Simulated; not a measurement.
## Abstraction of F: CH7FSi2 + C2H3Sn → SiH2(CH3)(SiH2) + C2H3FSn

Species: CH7FSi2 `C[SiH2][SiH2]F`, singlet; C2H3Sn `C#[C][SnH2]`, doublet; SiH2(CH3)(SiH2), doublet; C2H3FSn `C#[C][SnH2][F]`, singlet. A radical takes F: the energy is the difference in strength between the Si–F bond broken and the Sn–F bond made.

Shapes, held fixed at every level: PBE0-D4/def2-TZVP. Flexible molecules stand in one conformer, not always the lowest. Programs: an electronic-structure code. The zero-point and thermal change to 298 K, harmonic and unscaled (PBE0-D4/def2-TZVP), is -2.4 kJ/mol.

Task: Estimate ΔH(298 K) of this reaction.

Result: The highest level, CCSD(T)/def2-TZVPP, gives ΔH(298 K) = +115.9 kJ/mol; the levels span +103.4 to +123.0. The column of differences is taken from that level and isn't an error. No measured value is set beside it here. Spin contamination: C2H3Sn (⟨S²⟩ up to 0.79). Open shells run unrestricted. For atoms past krypton def2 sets carry core potentials with scalar relativity. Outer-core shells of Sn are correlated, in sets that cover them unevenly.

| level | kind | ΔH(298 K) (kJ/mol) | less CCSD(T)/def2-TZVPP |
| --- | --- | --- | --- |
| HF/def2-SVP | Hartree–Fock | +112.6 | -3.3 |
| B3LYP-D4/def2-TZVPP | global hybrid | +118.5 | +2.6 |
| BHLYP-D4/def2-TZVPP | global hybrid | +123.0 | +7.1 |
| PBE0-D4/def2-TZVPP | global hybrid | +111.7 | -4.2 |
| r2SCAN0-D4/def2-TZVPP | global hybrid | +116.2 | +0.3 |
| CCSD(T)/def2-SVP | coupled cluster or CI | +103.4 | -12.5 |
| CCSD(T)/def2-TZVPP | coupled cluster or CI | +115.9 | 0.0 |

Cost: 28 timed runs behind this (inputs of 6 to 11 atoms) took 2.1 s to 3.2 min of wall time each (median 5.5 s), on 2 to 4 threads of AMD EPYC 7B13 or Arm Neoverse V1 (where recorded). Of these: PBE0-D4/def2-TZVPP single point (4 runs), 2.1 to 4.6 s each; CCSD(T)/def2-TZVPP single point (4 runs), 68 s to 2.9 min each. Each time covers all that its run computed. Some hosts were shared with other jobs. The program was a development build.
